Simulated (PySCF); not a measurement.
Someone meant to run PBE/def2-SVP run with PySCF on CdS (SMILES [S]=[Cd]), singlet, at a GFN2-xTB geometry (such geometries of metal compounds can be far from the true shape) (core potentials on Cd).

PySCF was given this input:
```python
from pyscf import gto, scf, dft

mol = gto.Mole()
mol.atom = '''
    Cd   -0.00000000   -0.00000000   -0.55920001
    S     0.00000000    0.00000000    1.67760003
'''
mol.basis = 'dfe2-svp'
mol.verbose = 4
mol.build()

mf = dft.RKS(mol)
mf.xc = 'pbe'
mf.kernel()
mf.analyze()
```

What the program printed (banner, timings and long lists left out):

```
Traceback (most recent call last):
  File "site-packages/pyscf/gto/basis/__init__.py", line 695, in load
  File "site-packages/basis_set_exchange/api.py", line 213, in get_basis
  File "site-packages/basis_set_exchange/api.py", line 84, in _get_basis_metadata
KeyError: 'Basis set dfe2-svp does not exist'

During handling of the above exception, another exception occurred:

Traceback (most recent call last):
  File "input.py", line 10, in <module>
    mol.build()
  File "site-packages/pyscf/gto/mole.py", line 2563, in build
  File "site-packages/pyscf/gto/mole.py", line 458, in format_basis
  File "site-packages/pyscf/gto/mole.py", line 493, in converter
  File "site-packages/pyscf/gto/mole.py", line 486, in load
  File "site-packages/pyscf/gto/basis/__init__.py", line 698, in load
pyscf.lib.exceptions.BasisNotFoundError: dfe2-svp
```

Q: Find the mistake and give the fix.

A: The basis name is misspelt as dfe2-svp. The program stops before any SCF cycle: `pyscf.lib.exceptions.BasisNotFoundError: dfe2-svp`. Mend: type def2-SVP. The input also lacks the core potential on Cd, which def2-SVP needs for this element, so add the `mol.ecp` line as well.
```diff
 '''
-mol.basis = 'dfe2-svp'
+mol.basis = 'def2-svp'
+mol.ecp = {'Cd': 'def2-svp'}
 mol.build()
```
The mended run converges to -565.59020 Eh.
